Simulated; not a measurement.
Values are calculated unless marked as measured or tabulated.
All-electron atom: Mn IV in [Ar] 3d4.

Code: a radial shooting solver on a logarithmic mesh with Libxc functionals. Model: scalar-relativistic Kohn-Sham, exchange-only r2SCAN, spin-polarised, spherical densities, finite nucleus; open shells are filled with parallel spins first; meta-GGA in the generalised Kohn-Sham scheme; Fermi nuclear charge, rms radius 3.7057 fm.

Energy parts (hartree):
| part | energy |
|---|---|
| total | -1155.65486 |
| kinetic | 1169.40207 |
| electron-nucleus | -2731.55611 |
| Hartree | 456.92957 |
| exchange | -50.43039 |

Orbitals (lengths in bohr, moments of r in powers of bohr; r(90%) holds 90 % of the orbital's charge):
| orbital | occ. | eigenvalue (hartree) | r(90%) | <r> | <r^4> |
|---|---|---|---|---|---|
| 1s up | 1 | -238.4646 | 0.109 | 0.06091 | 0.00006423 |
| 1s down | 1 | -238.4661 | 0.109 | 0.06091 | 0.00006422 |
| 2s up | 1 | -29.02383 | 0.433 | 0.2790 | 0.01486 |
| 2s down | 1 | -28.92374 | 0.431 | 0.2783 | 0.01467 |
| 2p up | 3 | -24.71856 | 0.405 | 0.2473 | 0.01158 |
| 2p down | 3 | -24.64233 | 0.404 | 0.2465 | 0.01139 |
| 3s up | 1 | -4.65726 | 1.26 | 0.8425 | 1.064 |
| 3s down | 1 | -4.40571 | 1.27 | 0.8478 | 1.098 |
| 3p up | 3 | -3.43937 | 1.36 | 0.8872 | 1.445 |
| 3p down | 3 | -3.18923 | 1.37 | 0.8946 | 1.508 |
| 3d up | 4 | -1.54937 | 1.72 | 1.032 | 3.821 |
| 3d down | 0 | -1.29857 | 1.78 | 1.063 | 4.643 |

The highest occupied level is 3d up at -42.160 eV. For comparison, the ionisation energy in NIST's Atomic Spectra Database is 51.2 eV (semi-empirical). In exact Kohn-Sham theory the highest level is minus the ionisation energy, but local and semilocal functionals leave it too shallow, through self-interaction and a potential that decays too fast; potentials with the right tail come closer.

The run behind this needed 0.08 s (wall time) on one thread (processor not recorded).
